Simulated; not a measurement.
Reactions of `C[Si](N)(O)O[SiH3]`.

Gas-phase electronic energies from the program, PBE0-D4/def2-TZVP geometries. CCSD(T)/CBS is the MP2 limit (def2-TZVPP, def2-QZVPP) plus CCSD(T) − MP2 in def2-TZVPP, frozen cores. This one scheme is used for every species. DFT in def2-TZVPP. B3LYP here is the variant with VWN-RPA as its local correlation; programs differ in this. Elements past krypton have def2 core potentials. For Br, Ge, I outer-core shells are correlated without core-valence functions, which leaves a few kJ/mol of doubt a bond. Scalar relativity is left out up to krypton. Each species was taken in one conformer, which may not be the lowest.

```json
{"reaction": "`C[Si](N)(O)O[SiH3]` + `C=C[SiH](N)OC` → `C=C[Si](C)(N)O` + `CO[SiH](N)O[SiH3]`", "CCSD/CBS(def2) (kcal/mol)": "1.6", "PBE-D4 (kcal/mol)": "1.8", "B3LYP-D4 (kcal/mol)": "1.7", "CCSD(T)/CBS(def2) (kcal/mol)": "1.6"}
{"reaction": "`C[Si](N)(O)O[SiH3]` + `CCBS` → `C[SiH](N)O` + `CCB(S)O[SiH3]`", "CCSD/CBS(def2) (kcal/mol)": "5.2", "PBE-D4 (kcal/mol)": "3.1", "B3LYP-D4 (kcal/mol)": "4.5", "CCSD(T)/CBS(def2) (kcal/mol)": "4.9"}
{"reaction": "`C[Si](N)(O)O[SiH3]` + `O=CCCBr` → `C[Si](O)(Br)O[SiH3]` + `NCCC=O`", "CCSD/CBS(def2) (kcal/mol)": "-4.9", "PBE-D4 (kcal/mol)": "-5.6", "B3LYP-D4 (kcal/mol)": "-4.4", "CCSD(T)/CBS(def2) (kcal/mol)": "-4.6"}
{"reaction": "`C[Si](N)(O)O[SiH3]` + `[CH3][GeH]` → `C[Si](C)(N)O` + `[SiH3][O][GeH]`", "CCSD/CBS(def2) (kcal/mol)": "8.3", "PBE-D4 (kcal/mol)": "4.4", "B3LYP-D4 (kcal/mol)": "6.4", "CCSD(T)/CBS(def2) (kcal/mol)": "7.5"}
{"reaction": "`C[Si](N)(O)O[SiH3]` + SiH₄ → `C[Si](N)(O)[SiH3]` + silanol", "CCSD/CBS(def2) (kcal/mol)": "36.9", "PBE-D4 (kcal/mol)": "29.7", "B3LYP-D4 (kcal/mol)": "36.1", "CCSD(T)/CBS(def2) (kcal/mol)": "36.1"}
{"reaction": "`C[Si](N)(O)O[SiH3]` + `CC1OB1N` → `N[Si](N)(O)O[SiH3]` + `CB1OC1C`", "CCSD/CBS(def2) (kcal/mol)": "4.6", "PBE-D4 (kcal/mol)": "6.7", "B3LYP-D4 (kcal/mol)": "5.9", "CCSD(T)/CBS(def2) (kcal/mol)": "4.7"}
{"reaction": "`C[Si](N)(O)O[SiH3]` + `CC1=CN1` → `[SiH3]C1=CN1` + `CO[Si](C)(N)O`", "CCSD/CBS(def2) (kcal/mol)": "39.8", "PBE-D4 (kcal/mol)": "35.9", "B3LYP-D4 (kcal/mol)": "38.2", "CCSD(T)/CBS(def2) (kcal/mol)": "39.0"}
{"reaction": "`C[Si](N)(O)O[SiH3]` + `F[Si]S` → `C[Si](N)(O)F` + `[SiH3]O[Si]S`", "CCSD/CBS(def2) (kcal/mol)": "-1.8", "PBE-D4 (kcal/mol)": "-1.4", "B3LYP-D4 (kcal/mol)": "-1.5", "CCSD(T)/CBS(def2) (kcal/mol)": "-1.7"}
{"reaction": "`C[Si](N)(O)O[SiH3]` + `C[SiH2]BCl` → `C[SiH](N)O[SiH3]` + `C[SiH2]B(O)Cl`", "CCSD/CBS(def2) (kcal/mol)": "-3.8", "PBE-D4 (kcal/mol)": "-7.6", "B3LYP-D4 (kcal/mol)": "-5.6", "CCSD(T)/CBS(def2) (kcal/mol)": "-4.3"}
{"reaction": "`C[Si](N)(O)O[SiH3]` + `N=C([SiH3])CI` → `N[Si](O)([SiH3])O[SiH3]` + `CC(=N)CI`", "CCSD/CBS(def2) (kcal/mol)": "5.0", "PBE-D4 (kcal/mol)": "1.9", "B3LYP-D4 (kcal/mol)": "4.1", "CCSD(T)/CBS(def2) (kcal/mol)": "5.1"}
```

Largest T1 diagnostic: 0.015, for `F[Si]S`.

Wall times of runs on species here (4 to 15 atoms): PBE-D4/def2-TZVPP single point (31 runs), 0.6 to 19 s each on 2 to 4 threads, plus one NVIDIA H100 GPU for 12 of the runs; PBE0-D4/def2-TZVPP single point (31 runs), 0.45 to 21 s each on 2 to 4 threads, plus one NVIDIA H100 GPU for 12 of the runs; CCSD(T)/def2-QZVPP single point (5 runs), 2.4 to 19 s each on 2 threads, plus one NVIDIA H100 GPU for 4 of the runs; MP2/def2-QZVPP single point (26 runs), 3.5 to 48 s each on 2 to 4 threads, plus one NVIDIA H100 GPU for 12 of the runs; PBE0-D4/def2-TZVP relaxation (31 runs), 2 s to 4.2 min each on 2 to 4 threads, plus one NVIDIA H100 GPU for 12 of the runs; PBE0-D4/def2-TZVP vibrational analysis (15 runs), 9 s to 4.6 min each on 2 to 4 threads. They ran on various AMD EPYC, Arm Neoverse and Intel Xeon processors (where recorded). Some hosts and some GPUs were shared, so the times are rough. The program was a development build.
